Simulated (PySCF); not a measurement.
Compound: Ag(CO)F, CAgFO (singlet state).
Cartesian coordinates in Å at the PBE0-D3(BJ)/def2-SVP level; atoms count from 1:
```
atom  x, y, z in Å
Ag1    0.0378   -0.0193   -0.7841
C2    -0.0070   -0.0224    1.1696
O3    -0.0309   -0.0276    2.2971
F4     0.0834   -0.0211   -2.7130
```

Level of theory: PySCF, PBE0-D3(BJ)/def2-SVP geometry optimisation, gas phase, def2 core potentials past Kr.

Q: Which atoms are bound to Ag1, and at what distances?

A: 2 atoms: F4 1.929 Å, C2 1.954 Å. The nearest atom not counted as bound is O3, at 3.08 Å.

Q: What is the shape at Ag1?

A: Linear: angle 179.8°.

Q: What are the other bond lengths?

A: C2–O3 1.128 Å.

Q: Give some angles away from the centre.

A: Ag1–C2–O3 179.8°.

Q: What are the rotational constants (commonest isotopes, rigid rotor)?

A: B = 1944 MHz (linear).

Point group: C∞v (every atom within 0.08 Å of its image). Charge 0, singlet. Whether it is a minimum is left open (no frequencies).

On an Intel Xeon Platinum 8375C at 2.90 GHz with one thread, shared host, this took 11 s wall and 0.29 GiB of memory at its peak. This is the geometry optimisation.
